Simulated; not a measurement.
Results of a calculation; reference values are marked as such.
Species: Lr86+. Configuration: [Ne] 3s2 3p5.

Level of theory: non-relativistic Kohn-Sham, LB94 model potential, spin-polarised, spherical densities, point nucleus; open shells are filled with parallel spins first (spin-orbit coupling, left out, can overturn this in heavy ions); relativity is left out, which matters for an element this heavy (a radial shooting solver on a logarithmic mesh with Libxc functionals).

Energy parts (eV):
| part | energy |
|---|---|
| kinetic | 644803.52 |
| electron-nucleus | -1333117.74 |
| Hartree | 49824.52 |
(The LB94 potential has no energy functional, so no total or exchange-correlation energy is given.)

Orbitals (lengths in bohr, moments of r in powers of bohr; <r^-3> diverges for s and p1/2; r(90%) holds 90 % of the orbital's charge):
orbital  occ.  eigenvalue (eV)  <r^-3>  r(90%)       <r^4>
1s up       1        -135383.4       -  0.0260   2.069e-07
1s down     1        -135383.3       -  0.0260   2.069e-07
2s up       1        -30437.85       -  0.0922  0.00003012
2s down     1        -30436.80       -  0.0922  0.00003013
2p up       3        -29882.64   40870  0.0817  0.00001845
2p down     3        -29878.86   40850  0.0818  0.00001846
3s up       1        -12677.47       -   0.204   0.0007421
3s down     1        -12667.49       -   0.204   0.0007422
3p up       3        -12454.60   10970   0.196   0.0006151
3p down     2        -12445.91   10990   0.196   0.0006149

The highest occupied level is 3p down at -12445.9 eV. Summed over all electrons, <r^2> = 0.1746 bohr^2, which gives a Langevin (diamagnetic) susceptibility term of -0.138 x 10^-6 cm^3/mol. For comparison, the ionisation energy in NIST's Atomic Spectra Database is 12890 eV (theoretical). In exact Kohn-Sham theory the highest level is minus the ionisation energy, but local and semilocal functionals leave it too shallow, through self-interaction and a potential that decays too fast; potentials with the right tail come closer.

Cost: the calculation behind this needed 0.08 s on one thread (processor not recorded).
